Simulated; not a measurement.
Values are calculated unless marked as measured or tabulated.
All-electron atom: U90+ in [He].

Code: a radial shooting solver on a logarithmic mesh with Libxc functionals. Model: Dirac Kohn-Sham, exchange-only PBE, spin-unpolarised, spherical densities, finite nucleus; Fermi nuclear charge, rms radius 5.8571 fm.

Energy parts (eV):
| part | energy |
|---|---|
| total | -262244.32 |
| kinetic | 350905.68 |
| electron-nucleus | -615062.93 |
| Hartree | 3845.38 |
| exchange | -1932.45 |

Orbitals (lengths in bohr, moments of r in powers of bohr; <r^-3> diverges for s and p1/2; r(90%) holds 90 % of the orbital's charge):
| orbital | occ. | eigenvalue (eV) | <r^-3> | <r> | <r^2> | r(90%) |
|---|---|---|---|---|---|---|
| 1s1/2 | 2 | -129457.9 | - | 0.01359 | 0.0002592 | 0.0252 |

The highest occupied level is 1s1/2 at -129458 eV. For comparison, the ionisation energy in NIST's Atomic Spectra Database is 129570 eV (theoretical). In exact Kohn-Sham theory the highest level is minus the ionisation energy; the functional's error, spin-orbit coupling or QED terms that a run lacks, the filling of open shells and the uncertainty of a tabulated value can all part the two. Summed over all electrons, <r^2> = 0.0005184 bohr^2, which gives a Langevin (diamagnetic) susceptibility term of -0.000411 x 10^-6 cm^3/mol. The density falls to 0.001 e/bohr^3 at r = 0.10 bohr. The electron density at the nucleus is 4.941e+06 e/bohr^3.

The calculation behind this took 0.01 s (wall time) on one thread (processor not recorded).
